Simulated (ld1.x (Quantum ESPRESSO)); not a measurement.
# Building the PAW potential for Tm (LDA (PZ), fully relativistic).

```json
{"Element": "thulium", "Generator": "ld1.x (Quantum ESPRESSO) 7.5", "Type": "PAW", "Functional": "LDA (PZ)", "Relativity": "fully relativistic", "Frozen core": "[Xe]", "Valence charge": "15", "Reference configuration": "4f13 5d0 6s1.75 6p0 (charge +0.25)", "Partial waves": "6s (bound): rcut 2.00, rcutus 2.70 bohr; 6s channel at 0.6 Ry: rcut 2.00, rcutus 2.70 bohr; 6p (bound, empty): rcut 3.50, rcutus 4.10 bohr; 6p channel at 1 Ry: rcut 3.50, rcutus 4.10 bohr; 5d (bound, empty): rcut 2.25, rcutus 2.70 bohr; 5d channel at 1.95 Ry: rcut 2.25, rcutus 2.70 bohr; 4f (bound): rcut 1.10, rcutus 1.20 bohr; 4f channel at 4.45 Ry: rcut 1.10, rcutus 1.20 bohr", "Local potential": "all-electron potential smoothed inside 3.85 bohr (lloc = -1)", "Core correction": "Bessel-smoothed model core, default radius (core density twice the valence density)", "Augmentation charge": "PSQ, radius 1.10 bohr"}
```

Open shells are filled in proportion to 2j + 1 (rel_dist='average').

**Question.** Does this generation succeed?

**Answer.** No. ld1.x (Quantum ESPRESSO) 7.5 stopped with "new_paw_hamiltonian: negative rho": the spherical valence density built from the smooth waves and the augmentation charge turned negative at some radius.

The calculation behind this lasted 0.79 s of wall time on one thread (processor not recorded).
